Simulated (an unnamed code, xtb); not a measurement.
# CH5SSn−: which of two isomers lies lower

Structure I is `[CH3][SnH2][S-]`, a singlet and structure II is `[CH3][SnH-][SH]`, a singlet. Both are isolated ions in the gas phase, relaxed with B3LYP-D3(BJ)/def2-SVPD; the shapes shown needn't be the lowest conformers.

I (Å):

| atom | x (Å) | y (Å) | z (Å) |
| --- | --- | --- | --- |
| C | -1.7633 | -1.4110 | 0.0892 |
| S | 1.9892 | -1.2757 | 0.8661 |
| Sn | 0.2778 | -1.8236 | -0.6462 |
| H | -1.9423 | -1.9836 | 1.0109 |
| H | -1.8585 | -0.3402 | 0.3214 |
| H | -2.5212 | -1.6871 | -0.6611 |
| H | 0.1856 | -3.5150 | -1.1316 |
| H | 0.3144 | -0.9834 | -2.1946 |

II (Å):

```xyz
8

C    -0.2323   -1.3483   -0.0791
S    -1.6650    1.7049    1.2080
Sn   -1.2281    0.4374   -1.0779
H    -0.9885   -1.9697    0.4266
H     0.2840   -1.9689   -0.8324
H     0.5065   -1.0200    0.6684
H    -0.4090    1.5993    1.7038
H     0.3756    1.2441   -1.3649
```

Runs give these differences E(II) − E(I): GFN2-xTB −90.0 kJ/mol; HF/STO-3G −18.6 kJ/mol (at GFN2-xTB geometries); r2SCAN-D4/def2-SVPD −15.0 kJ/mol (at GFN2-xTB geometries).

Estimate E(II) − E(I) at the level CCSD(T)/def2-SVPD + ΔMP2/def2-TZVPPD.

Calculated at CCSD(T)/def2-SVPD + ΔMP2/def2-TZVPPD: E(II) − E(I) = −13.6 kJ/mol, so structure II lies lower.

The same difference at several levels:

```csv
level,geometry,E(II) − E(I) (kJ/mol),departure from the last row (kJ/mol),"job, with rough time for the two"
GFN2-xTB,GFN2-xTB,−90.0,−76.4,optimisation
HF/STO-3G,GFN2-xTB,−18.6,−5.0,"single point, 0.64 s"
r2SCAN-D4/def2-SVPD,GFN2-xTB,−15.0,−1.4,"single point, 4.4 s"
B3LYP-D3(BJ)/def2-SVPD,B3LYP-D3(BJ)/def2-SVPD,−26.7,−13.1,"optimisation, 48 s"
HF/def2-SVPD,B3LYP-D3(BJ)/def2-SVPD,−1.0,+12.6,part of the CCSD(T) run
MP2/def2-SVPD,B3LYP-D3(BJ)/def2-SVPD,+1.6,+15.2,part of the CCSD(T) run
CCSD(T)/def2-SVPD,B3LYP-D3(BJ)/def2-SVPD,−7.1,+6.5,single point
CCSD(T)/def2-SVPD + ΔMP2/def2-TZVPPD,B3LYP-D3(BJ)/def2-SVPD,−13.6,,"single point, 44 s"
```

As drawn, II has 1 S–H in place of 1 Sn–H.

HF/def2-SVPD, MP2/def2-SVPD find them nearly level. The largest departure from CCSD(T)/def2-SVPD + ΔMP2/def2-TZVPPD is that of GFN2-xTB, 76.4 kJ/mol. The last row adds to CCSD(T) the change of the MP2 difference between the two basis sets, here −6.5 kJ/mol.

With harmonic frequencies from B3LYP-D3(BJ)/def2-SVPD (ideal gas, rigid rotor, one conformer each, 298.15 K, 1 atm): on the last row, ΔE + ΔZPE = −14.5, ΔH = −12.6, ΔG = −17.3 kJ/mol.

The correlated steps freeze 10 core orbitals; the filled d shell of Sn is correlated, in a basis made for valence electrons. Atoms past krypton carry core potentials in the def2 sets, other sets are all-electron and non-relativistic, and no spin–orbit term is included. Mirror images aren't counted in ΔG. Codes used: unnamed code, xtb 6.7.1; the last row on 2 threads of Arm Neoverse V1 on a shared host.
